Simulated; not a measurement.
`N[SiH](F)CO` and `N[SiH](F)[CH2][AlH2]` differ in one atom or group.

PBE0-D4/def2-TZVP geometries, multiplicity 1. Each molecule was computed in one conformer, which needn't be the lowest.

```tsv
property	`N[SiH](F)CO`
LUMO energy (PBE0/def2-TZVPP) / eV	0.47
HOMO energy (PBE/def2-TZVPP) / eV	-6.35
LUMO energy (B3LYP/def2-TZVPP) / eV	0.13
HOMO energy (PBE0/def2-TZVPP) / eV	-7.84
size of the dipole moment (ωB97M-V/def2-TZVPP) / D	1.99
LUMO energy (ωB97M-V/def2-TZVPP) / eV	2.00
```

**Question.** Give the same properties after the change, and the shifts. (An estimate is asked.)

**Answer.** Computed: 
```csv
property,`N[SiH](F)[CH2][AlH2]`,shift
LUMO energy (PBE0/def2-TZVPP) / eV,-0.13,-0.60
HOMO energy (PBE/def2-TZVPP) / eV,-6.31,0.04
LUMO energy (B3LYP/def2-TZVPP) / eV,-0.33,-0.46
HOMO energy (PBE0/def2-TZVPP) / eV,-7.53,0.31
size of the dipole moment (ωB97M-V/def2-TZVPP) / D,3.52,1.53
LUMO energy (ωB97M-V/def2-TZVPP) / eV,1.41,-0.59
```

With PBE0 the HOMO rises by 0.31 eV and the LUMO falls by 0.60 eV, so the gap narrows by about 0.91 eV. PBE moves the HOMO by 0.04 eV and ωB97M-V by 0.57 eV. Dipoles are sizes alone; their direction can turn.

B3LYP here is the variant with VWN-RPA as its local correlation; programs differ in this.

Positive LUMOs are unbound, so they and the gaps depend on the basis.

Wall-clock times of runs on species here (11 to 12 atoms): PBE0-D4/def2-TZVPP single point (2 runs), 1.3 s each; B97M-V/def2-TZVPP single point, 3.4 s; wB97M-V/def2-TZVPP single point (2 runs), 4.3 s each; PBE0-D4/def2-TZVP relaxation (2 runs), 16 to 17 s each; PBE0-D4/def2-TZVP vibrational analysis, 67 s. They ran on 4 threads of AMD EPYC 9R45. The hosts were shared with other jobs. The program was a development build.
